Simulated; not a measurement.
cis-MnCl2(en)2 (C4H16Cl2MnN4). Charge 0, multiplicity 6. Geometry PBE-D4/def2-SVP.

```xyz
27

C     1.3308   -2.2424   -1.1980
C     0.9479   -2.8168    0.1719
C    -1.2232    2.6810   -0.4267
C    -2.1831    1.8161    0.4002
Cl    2.8275    0.7422   -0.3124
Cl   -0.0976    0.6200    2.8615
Mn    0.5913    0.2937    0.5472
N     0.5856   -1.0044   -1.4791
N     1.2119   -1.8090    1.1979
N     0.1379    2.4838    0.0696
N    -1.8037    0.3952    0.3356
H    -0.2264   -1.1666   -2.0865
H     1.2175   -0.3182   -1.9204
H     1.2008   -3.0196   -1.9838
H     2.4067   -1.9681   -1.1719
H    -0.1392   -3.0516    0.1895
H     1.4876   -3.7802    0.3321
H     2.2208   -1.6618    1.3423
H     0.7771   -1.9937    2.1103
H     0.2735    2.9050    0.9995
H     0.8808    2.8247   -0.5528
H    -1.5671    3.7422   -0.4005
H    -1.2527    2.3608   -1.4915
H    -2.0969    2.1209    1.4648
H    -3.2323    2.0041    0.0804
H    -2.3631   -0.1275   -0.3488
H    -1.9126   -0.0300    1.2696
```

Single mean-field runs in def2-TZVP are fitted with def2-universal-jkfit. Another isomer (sextet) lies 0.32 eV lower at PBE0-D4/def2-TZVP; other spin states weren't run for this one.

Problem. Estimate the α-spin orbital energies around the gap (eV) with PBE-D4/def2-SVP, PBE-D4/def2-TZVP, BLYP-D4/def2-TZVP, PBE0-D4/def2-SVP, PBE0-D4/def2-TZVP.

Solution. 
| orbital | PBE-D4/def2-SVP | PBE-D4/def2-TZVP | BLYP-D4/def2-TZVP | PBE0-D4/def2-SVP | PBE0-D4/def2-TZVP |
| --- | --- | --- | --- | --- | --- |
| HOMO−5 | -5.19 | -5.65 | -5.47 | -6.55 | -6.97 |
| HOMO−4 | -4.76 | -5.22 | -4.99 | -6.44 | -6.84 |
| HOMO−3 | -4.52 | -4.99 | -4.76 | -6.30 | -6.71 |
| HOMO−2 | -4.27 | -4.73 | -4.51 | -6.22 | -6.60 |
| HOMO−1 | -3.52 | -3.96 | -3.76 | -5.58 | -5.93 |
| HOMO | -3.13 | -3.55 | -3.36 | -5.27 | -5.58 |
| LUMO | -0.29 | -0.70 | -0.67 | 0.51 | 0.07 |
| LUMO+1 | 0.73 | 0.15 | 0.15 | 1.60 | 0.95 |
| LUMO+2 | 0.75 | 0.25 | 0.27 | 1.63 | 1.09 |
| LUMO+3 | 1.07 | 0.42 | 0.43 | 1.98 | 1.26 |
| LUMO+4 | 1.49 | 0.86 | 0.87 | 2.36 | 1.67 |
| LUMO+5 | 1.54 | 0.98 | 0.98 | 2.48 | 1.85 |
| β HOMO | -5.13 | -5.57 | -5.40 | -6.47 | -6.87 |
| β LUMO | -0.76 | -1.40 | -1.43 | 0.50 | 0.10 |

Wall time of the runs with 27 atoms in the input: BLYP-D4/def2-TZVP single point, 4.6 s; PBE0-D4/def2-TZVP single point, 4.7 s; PBE0-D4/def2-SVP single point, 5.5 s; PBE-D4/def2-SVP single point, 6 s; PBE-D4/def2-TZVP single point, 6 s. They ran on one NVIDIA H100 GPU, with 2 threads of AMD EPYC 7R13. Launch command: `dft run in.yaml --threads 2 --pin off --events-out ev --progress --plain --max-ram 32768MiB --backend cuda --devices 0, --max-vram 18GiB`. Each time covers all that its run computed. The hosts and some GPUs were shared, so the times are rough. The program was a development build.
